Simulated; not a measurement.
Someone proposes this structure and relaxes it. C4H9Si (intended: SMILES C=C[Si](C)C), all coordinates scaled by 0.88.

```xyz
14

C      2.0703    -0.5517    -0.1137
C      1.3255     0.3627    -0.0910
Si    -0.2746     0.2809    -0.3901
C     -1.1916     1.4398     0.3997
C     -0.9644    -1.2433    -0.3346
H      1.7668    -1.4423    -0.2165
H      3.0078    -0.4432    -0.0051
H      1.7000     1.2344     0.0096
H     -1.9591     1.6965    -0.1081
H     -1.4964     1.1118     1.2482
H     -0.6743     2.2284     0.5614
H     -0.8544    -1.6315     0.5339
H     -0.5545    -1.8282    -0.9681
H     -1.9011    -1.2142    -0.5256
```
Charge 0, spin multiplicity 2.

Level of theory: PBE0/def2-TZVP, unrestricted as run.

After 15 energy evaluations the energy has fallen by 636.8 kJ/mol and the intended bonds are there. The end point (C1): minimum.

Final geometry:
```xyz
14

C      2.2734    -0.6523    -0.0851
C      1.4618     0.4108    -0.1229
Si    -0.3368     0.3667    -0.5381
C     -1.3170     1.6148     0.4653
C     -1.0547    -1.3637    -0.4311
H      1.9066    -1.6611    -0.2519
H      3.3372    -0.5612     0.1154
H      1.9103     1.3902     0.0457
H     -2.3469     1.6845     0.1085
H     -1.3429     1.3295     1.5224
H     -0.8689     2.6084     0.3946
H     -0.9840    -1.7513     0.5909
H     -0.5300    -2.0551    -1.0937
H     -2.1080    -1.3604    -0.7201
```

At the end point <S²> = 0.76. Bonds are judged by distance (1.2 times the sum of covalent radii, 1.32 for bridging hydrogen, 1.5 where pieces are held stiffly; atoms across a flat four-ring of two O, N, S or halogen bridges, and doubly bridged s-block atoms, are not joined).
